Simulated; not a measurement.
Reactions of C$_{2}$H$_{8}$GeSi, SMILES `C=C[SiH2][GeH3]`.

Program: an electronic-structure code. Geometries: PBE0-D4/def2-TZVP. ΔE: electronic, gas phase. CBS: MP2 limit from def2 TZ/QZ plus the TZ coupled-cluster correction, frozen cores. This one scheme is used for every species. For Br, Ge, Se outer-core shells are correlated without core-valence functions, which leaves a few kJ/mol of doubt a bond. Scalar relativity is left out up to krypton. Each species was taken in one conformer, which may not be the lowest.

(1) Order these by ΔE at CCSD(T)/CBS, lowest first. (An estimate is asked.)
A. `C=C[SiH2][GeH3]` + H₂ → `C=C[SiH3]` + GeH₄
B. `C=C[SiH2][GeH3]` + H₂ → `[SiH3][GeH3]` + ethylene
C. `C=C[SiH2][GeH3]` + `C=N` → `C=N[SiH2][GeH3]` + ethylene
D. `C=C[SiH2][GeH3]` → `C=C[SiH3]` + `[GeH2]`
E. `C=C[SiH2][GeH3]` + `[GeH3][SeH]` → `C=C[Se][GeH3]` + `[SiH3][GeH3]`
F. `C=C[SiH2][GeH3]` + HBr → `C=CBr` + `[SiH3][GeH3]`
G. `C=C[SiH2][GeH3]` + `BO` → `BO[SiH2][GeH3]` + ethylene

Largest T1 diagnostic: 0.014, for `BO`.

Answers

(1) G (-0.79 eV), C (-0.32 eV), B (-0.20 eV), A (-0.01 eV), E (+0.38 eV), F (+0.52 eV), D (+1.95 eV).

Wall-clock times of runs on species here (2 to 12 atoms): PBE0-D4/def2-TZVP relaxation (15 runs), 0.15 to 56 s each; PBE0-D4/def2-TZVP vibrational analysis (12 runs), 0.15 s to 3.2 min each. They ran on 2 to 4 threads of various AMD EPYC and Arm Neoverse processors (where recorded). Some hosts were shared, and the program was a development build.
